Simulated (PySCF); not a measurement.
## Ions at one geometry of Cm(NH2)3

PySCF 2.14.0, UKS PBE0, Cm Stuttgart RSC 1997 with ECP60, N def2-SVP, H def2-SVP; non-relativistic Hamiltonian with scalar-relativistic core potentials where named; density fitting; no spin-orbit coupling; singlets restricted, open shells unrestricted. The geometry is relaxed for charge 0, octet, vacuum (a saddle point, kept by symmetry):

```xyz
10

Cm    0.0000    0.0000    0.0000
N     2.2456    0.0000    0.0000
H     2.8663    0.0000    0.8098
H     2.8663    0.0000   -0.8098
N    -1.1228    1.9448    0.0000
H    -1.4331    2.4823    0.8098
H    -1.4331    2.4823   -0.8098
N    -1.1228   -1.9448    0.0000
H    -1.4332   -2.4823    0.8098
H    -1.4332   -2.4823   -0.8098
```

Energies count from the relaxed state; an electron taken off or put on is at rest in vacuum. Charges and spins are Mulliken's.

```json
{"state": "charge 0, octet, vacuum", "energy (eV)": "0.00", "spin squared": "15.76", "charge on Cm1 (e)": "0.87", "spin on Cm1 (e)": "7.01", "dipole about the centre of mass (D)": "0.00"}
{"state": "charge +1, septet, vacuum", "energy (eV)": "7.21", "spin squared": "12.88", "charge on Cm1 (e)": "1.21", "spin on Cm1 (e)": "7.12", "dipole about the centre of mass (D)": "0.00"}
{"state": "charge +1, nonet, vacuum", "energy (eV)": "7.69", "spin squared": "20.02", "charge on Cm1 (e)": "1.22", "spin on Cm1 (e)": "6.92", "dipole about the centre of mass (D)": "0.01"}
{"state": "charge -1, septet, vacuum", "energy (eV)": "-0.49", "spin squared": "12.99", "charge on Cm1 (e)": "0.01", "spin on Cm1 (e)": "6.04", "dipole about the centre of mass (D)": "0.00"}
```

What does the state charge -1, nonet, vacuum give?

energy (eV) -0.72, spin squared 20.01, charge on Cm1 (e) 0.05, spin on Cm1 (e) 8.02, dipole about the centre of mass (D) 0.00.

With an electron taken off (septet, the lower of the two states computed) the charges change, summed by element, by Cm +0.34 e, N +0.29 e, H +0.37 e. The vertical ionisation energy is 7.21 eV, against −ε(HOMO) = 5.43 eV over both spins of the relaxed state. The level lies 1.8 eV too high, as is usual for semilocal functionals and global hybrids, which keep a self-interaction error.

With an electron put on (nonet, the lower of the two states computed) the charges change, summed by element, by Cm -0.82 e, N +0.02 e, H -0.21 e. The vertical electron affinity is 0.72 eV, against −ε(LUMO) = 2.09 eV over both spins of the relaxed state. The basis has no diffuse functions, which an added electron needs. The added electron's level lies above zero.

Open shells may have lower solutions than those found. Spin squared well over S(S+1) tells of spin contamination.

No other spin state of this charge was computed.

Timing: 6 timed runs behind this (inputs of 10 atoms) took 9.2 to 93 s of wall time each (median 9.6 s), on 4 threads of Arm Neoverse N1. The hosts were shared with other jobs, which can slow a run.
